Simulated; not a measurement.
Effect of the nuclear size on the einsteinium ion Es3+, [Rn] 5f10. Calculated with a radial shooting solver on a logarithmic mesh with Libxc functionals: Dirac Kohn-Sham, relativistic LDA (MacDonald-Vosko exchange, VWN5 correlation), spin-unpolarised, spherical densities, finite nucleus; open shells fill j = l - 1/2 first; Fermi nuclear charge, rms radius 5.85 fm. The rms radius is varied about that value; shifts are against it.

rms radius (fm)  total energy shift (eV)  density at nucleus (e/bohr^3)  1s1/2 shift (meV)  2s1/2 shift (meV)  5p1/2 shift (meV)  6s1/2 shift (meV)  6p1/2 shift (meV)  5f7/2 shift (meV)  7s1/2 (empty) shift (meV)
4.9905                              -195                      1.223e+07             -73100             -13300              -20.9              -48.8              -3.17               3.90                      -8.57
5.3357                              -118                      1.169e+07             -44200              -8050              -12.7              -29.5              -1.92               2.36                      -5.18
5.8505                                 0                      1.099e+07              0.000              0.000              0.000              0.000              0.000              0.000                      0.000
6.301                                106                      1.045e+07              39800               7230               11.4               26.5               1.74              -2.13                       4.66
7.1727                               318                      9.571e+06             119000              21700               34.5               79.5               5.24              -6.38                       14.0

Slopes of the eigenvalues against <r^2> in GHz/fm^2, as finite differences over the two radii next to the reference (eigenvalue slopes, not the field-shift constants of lines): 1s1/2 1810000, 2s1/2 329000, 5p1/2 518, 6s1/2 1210, 6p1/2 78.8, 5f7/2 -96.6, 7s1/2 (empty) 212.

Timing: 5 timed runs behind this took 0.2 to 0.21 s of wall time each (median 0.2 s), on one thread (processor not recorded).
